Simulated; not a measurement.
Basis sets compared for mer-MoCl3(py)3 (C₁₅H₁₅Cl₃MoN₃). Total charge 0; quartet. Geometry PBE-D4/def2-SVP. The program on 4 threads of AMD EPYC 7R13 on a shared host and a share (37 GiB) of an NVIDIA H100 80GB HBM3; times are rough, and most runs start from earlier orbitals.

```xyz
37

C    -0.715    0.214    2.012
C    -1.640    0.778    2.894
C    -2.620    1.651    2.397
C    -2.637    1.917    1.018
C    -1.693    1.304    0.192
C    -1.027   -2.835    0.300
C    -1.353   -4.072    0.862
C    -0.321   -4.905    1.322
C     1.004   -4.462    1.197
C     1.256   -3.210    0.632
C     1.463    2.561   -0.697
C     1.735    3.832   -1.209
C     1.718    4.025   -2.599
C     1.428    2.928   -3.425
C     1.158    1.687   -2.844
Cl   -1.073   -0.710   -2.266
Cl    2.368   -0.108    1.080
Cl    2.322   -1.463   -2.125
Mo    0.735   -0.463   -0.673
N    -0.737    0.465    0.675
N     0.255   -2.404    0.193
N     1.171    1.505   -1.497
H     0.103   -0.436    2.358
H    -1.578    0.536    3.965
H    -3.356    2.115    3.070
H    -3.384    2.591    0.574
H    -1.695    1.440   -0.900
H    -1.792   -2.160   -0.115
H    -2.407   -4.376    0.925
H    -0.547   -5.887    1.765
H     1.849   -5.080    1.533
H     2.274   -2.810    0.515
H     1.505    2.342    0.381
H     1.968    4.654   -0.518
H     1.932    5.014   -3.032
H     1.411    3.024   -4.520
H     0.920    0.796   -3.442
```

In the def2 sets Mo takes a core potential; there is no spin–orbit coupling. Single mean-field runs in def2-SVP, def2-TZVP are fitted with def2-universal-jkfit.

Binding counts from free atoms (C triplet, Cl doublet, Mo septet, N quartet, H doublet) in the same basis, without a counterpoise term.

```
           level  functions  energy (Eh)  HOMO (eV)  LUMO (eV)  binding per atom (eV)  wall time
 PBE-D4/def2-SVP        412   -2191.5374      -3.69      -3.06                   5.07      5.5 s
PBE0-D4/def2-SVP        412   -2191.6663      -5.01      -2.16                   4.94      3.9 s
```

Estimate the rows for PBE-D4/def2-TZVP (with forces), PBE0-D4/def2-TZVP.


```
                         level  functions  energy (Eh)  HOMO (eV)  LUMO (eV)  binding per atom (eV)  wall time
PBE-D4/def2-TZVP (with forces)        799   -2192.8166      -3.86      -3.18                   4.99       13 s
             PBE0-D4/def2-TZVP        799   -2192.9323      -5.15      -2.24                   4.86      8.5 s
```
